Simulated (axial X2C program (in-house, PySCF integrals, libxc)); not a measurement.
FrB: from Re and ωe to a spectrum

A bond curve at the PBE0 level, two-component, was computed with an in-house relativistic program for diatomic molecules (basis Fr dyall-cv3z [16s18p12d6f1g], B dyall-v3z [7s6p2d1f] (cores contracted in-house)) for the state Ω = 2 (⟨Sz⟩ = 1.00, ⟨Lz⟩ = 1.00 at PBE0). Its fit gives Re = 3.1309 Å, ωe = 230.4 cm⁻¹, ωexe = 1.69 cm⁻¹ and αe = 1.516e-03 cm⁻¹; the masses are 223.0197 and 11.0093 u. Two-component means X2C with spin–orbit coupling and atomic mean-field Coulomb and Gaunt terms.

Find the reduced mass, Be and the force constant.

From the PBE0 values: μ = 10.4914 u. Be = 16.8576/(μ Re²) = 0.1639 cm⁻¹. k = 5.8918×10⁻⁷ μ ωe² = 0.328 mdyn/Å.

Estimate De from a Morse curve and compare with the computed well depth of 0.904 eV to Fr + B.

De(Morse) = ωe²/(4ωexe) = 0.974 eV against 0.904 eV computed, a ratio of 1.08. For De the Morse form works well here.

Estimate the centrifugal constant by the Kratzer relation.

D = 4Be³/ωe² = 3.32e-07 cm⁻¹.

Where do the fundamental and the first overtone lie?

ν(1←0) = ωe − 2ωexe = 227.0 cm⁻¹; ν(2←0) = 2ωe − 6ωexe = 450.7 cm⁻¹.

The dipole moment p changes by 2.59 D/Å at Re. What harmonic infrared intensity follows?

I = 42.256 × (dp/dR)²/μ = 27 km/mol.

One determinant describes the state; a PBE0 search over occupations chose it and may have missed a lower one. De is counted from the lowest determinant-based energies of the atoms at the same level, without counterpoise correction. Density functionals use the spin component along the axis (collinear). The 2c atoms are single determinants rather than J levels; their spin–orbit lowering is only partly caught, and De is too large by that part. This holds for PBE0. Other states lie close and PBE0, whose exact exchange favours high spin, may order them wrongly; the determinant shown need not be the ground state. The nearest other spin-free determinant of the search, M_S = 1, Λ = 0, lies 0.12 eV up at the distance of the search. Without a current term, density functionals place determinants with orbital angular momentum somewhat too high. The atomic limit has a lower orbital projection than the molecule and lies lower at mean-field level, so De may be about a tenth of an eV too small. With several unpaired electrons one determinant need not be a pure state. A state of lower Ω lies just above, and one determinant can place such states too high, so the state shown need not be the lowest. The search has Ω = 1 only 0.12 eV up. Open-shell Ω = 0 determinants with evenly filled partner blocks cannot be reached by this program, so the Ω shown need not be the lowest component.

The run behind this (2 atoms in its input) took 8.8 s on one thread of Arm Neoverse V1. The host was shared with other jobs.
